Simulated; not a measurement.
Bh3+, 104 electrons, occupied as [Rn] 5f14 6d4.

Method: scalar-relativistic Kohn-Sham, r2SCAN, spin-polarised, spherical densities, finite nucleus; open shells are filled with parallel spins first (spin-orbit coupling, left out, can overturn this in heavy ions); meta-GGA in the generalised Kohn-Sham scheme; Fermi nuclear charge, rms radius 5.97 fm (estimated from 0.836 A^(1/3) + 0.57 fm); computed with a radial shooting solver on a logarithmic mesh with Libxc functionals.

Energy parts (hartree):
total: -41483.1583
kinetic: 52913.1587
electron-nucleus: -108666.2033
Hartree: 14894.1597
exchange-correlation: -624.2734

Orbitals (lengths in bohr, moments of r in powers of bohr; <r^-3> diverges for s and p1/2; r(max) is where P^2 peaks; r(90%) holds 90 % of the orbital's charge):
orbital  occ.  eigenvalue (hartree)  <r^-3>    r(max)   <1/r>  r(90%)
1s up       1             -6249.805       -  0.005937   166.9  0.0202
1s down     1             -6249.805       -  0.005937   166.9  0.0202
2s up       1             -1246.643       -   0.03746   39.44  0.0707
2s down     1             -1246.636       -   0.03746   39.44  0.0707
2p up       3             -966.2849   93310   0.03389   29.47  0.0725
2p down     3             -966.2793   93310   0.03389   29.47  0.0725
3s up       1             -331.0311       -    0.1076   14.23   0.172
3s down     1             -331.0307       -    0.1076   14.23   0.172
3p up       3             -255.4911   24110    0.1146   11.51   0.187
3p down     3             -255.4906   24110    0.1146   11.51   0.187
3d up       5             -204.8983    2256   0.09472   10.43   0.177
3d down     5             -204.8950    2256   0.09472   10.43   0.177
4s up       1             -92.96760       -    0.2385   6.227   0.355
4s down     1             -92.96405       -    0.2385   6.227   0.355
4p up       3             -68.41914    6860    0.2629   5.200   0.397
4p down     3             -68.41683    6859    0.2629   5.200   0.397
4d up       5             -49.05271   601.7    0.2655   4.666   0.419
4d down     5             -49.04925   601.7    0.2655   4.666   0.419
4f up       7             -30.41280   140.3    0.2254   4.312   0.415
4f down     7             -30.40916   140.3    0.2254   4.312   0.415
5s up       1             -23.63036       -    0.4802   2.908   0.701
5s down     1             -23.61833       -    0.4802   2.908   0.701
5p up       3             -15.64382    1854    0.5435   2.425   0.808
5p down     3             -15.63458    1852    0.5436   2.424   0.808
5d up       5              -8.75253   141.4    0.6000   2.061   0.938
5d down     5              -8.74555   141.3    0.6002   2.060   0.938
5f up       7              -2.41556   21.51    0.6847   1.574    1.28
5f down     7              -2.39523   21.77    0.6843   1.584    1.26
6s up       1              -4.71340       -    0.9794   1.273    1.50
6s down     1              -4.67364       -    0.9760   1.287    1.48
6p up       3              -2.73480   317.7     1.193  0.9771    1.91
6p down     3              -2.63811   335.5     1.181  0.9977    1.87
6d up       4              -1.18510   13.92     1.597  0.6727    2.77
6d down     0              -1.03204   14.68     1.562  0.6808    2.80

The highest occupied level is 6d up at -32.248 eV. The density falls to 0.001 e/bohr^3 at r = 3.60 bohr.

Cost: the calculation behind this took 0.39 s on one thread (processor not recorded).
